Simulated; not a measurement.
Ge(F)2(Me)(OH) (CH4F2GeO), SMILES [CH3][Ge]([OH])([F])[F]. Atoms are numbered in the order given.

```xyz
9

C      1.8308    -0.6065     0.0036
Ge     0.0198     0.0019    -0.0088
O     -1.0888    -1.2539    -0.5215
F     -0.2101     1.3840    -1.0293
F     -0.4954     0.5875     1.5391
H      1.9270    -1.4519     0.6990
H      2.4924     0.2096     0.3245
H      2.1132    -0.9323    -1.0071
H     -2.0105    -0.9598    -0.5321
```
Charge 0, spin multiplicity 1.

Geometry optimised at r2SCAN-D4/def2-SVP. This is a generated structure with no PubChem entry under its InChIKey; it may be hypothetical. One conformer was computed; it need not be the lowest.

Two levels are set side by side: PBE-D3(BJ)/def2-SVP and r2SCAN-D4/def2-SVP. Each level has its own optimised geometry; the coordinates shown are those of the second. Differences are taken from unrounded values.

| quantity | r2SCAN-D4 |
|---|---|
| mean bond length (Å) | 1.424 |
| bond C1–Ge2 (Å) | 1.910 |
| bond Ge2–O3 (Å) | 1.752 |
| bond Ge2–F4 (Å) | 1.733 |
| bond Ge2–F5 (Å) | 1.733 |
| bond C1–H6 (Å) | 1.099 |
| bond C1–H7 (Å) | 1.098 |
| bond C1–H8 (Å) | 1.099 |
| bond O3–H9 (Å) | 0.968 |

What does PBE-D3(BJ) give, and how far is it from r2SCAN-D4? (Estimate from the structure and the level; the computed values follow.)


| quantity | PBE-D3(BJ) | PBE-D3(BJ) minus r2SCAN-D4 |
|---|---|---|
| mean bond length (Å) | 1.437 | 0.013 |
| bond C1–Ge2 (Å) | 1.928 | 0.017 |
| bond Ge2–O3 (Å) | 1.772 | 0.020 |
| bond Ge2–F4 (Å) | 1.752 | 0.018 |
| bond Ge2–F5 (Å) | 1.752 | 0.018 |
| bond C1–H6 (Å) | 1.106 | 0.007 |
| bond C1–H7 (Å) | 1.106 | 0.007 |
| bond C1–H8 (Å) | 1.106 | 0.007 |
| bond O3–H9 (Å) | 0.976 | 0.009 |

Here PBE gives about what the other level gives.
